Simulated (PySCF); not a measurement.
The geometry is a symmetric top (two equal second moments of its nuclear charge) and had no frequency check at the DFT level, so a distortion to lower symmetry isn't ruled out.

Delta-SCF ions had no search for a lower state. Excitations are Tamm–Dancoff values on a coarser integration grid. The basis has no diffuse functions, so Rydberg states are missing or too high.

## cyclo[12]carbon `C1#CC#CC#CC#CC#CC#C1` (charge 0, multiplicity 1)

The numbers are results of PBE0-D3(BJ)/def2-SVP // CAM-B3LYP-D3(BJ)/def2-SVP run with PySCF, not measurements.

```
Item                                                                   Result
--------------------------------------  -------------------------------------
HOMO                                                                 -6.61 eV
dipole moment                                                          0.00 D
LUMO                                                                 -3.78 eV
HOMO–LUMO gap                                                         2.83 eV
S1 excitation (TDA)                                                   1.67 eV
S1 oscillator strength                                                  0.002
T1 excitation (TDA)                                                   1.08 eV
S1–T1 gap (TDA)                                                       0.59 eV
vertical ionisation energy (Delta-SCF)                                8.33 eV
vertical electron affinity (Delta-SCF)                                2.10 eV
total energy                                                     -455.9067 Ha
cost                                    about 6 core-minutes (a rough figure)
```

Bond lengths (Å): C1–C2 1.237, C1–C12 1.368, C2–C3 1.368, C3–C4 1.237, C4–C5 1.368, C5–C6 1.237, C6–C7 1.368, C7–C8 1.237, C8–C9 1.368, C9–C10 1.237, C10–C11 1.368, C11–C12 1.237. Bond angles (°): C2–C1–C12 165.9, C1–C2–C3 134.1, C2–C3–C4 165.9, C3–C4–C5 134.1, C4–C5–C6 165.9, C5–C6–C7 134.1, C6–C7–C8 165.9, C7–C8–C9 134.1, C8–C9–C10 165.9, C9–C10–C11 134.1, C10–C11–C12 165.9, C1–C12–C11 134.1.
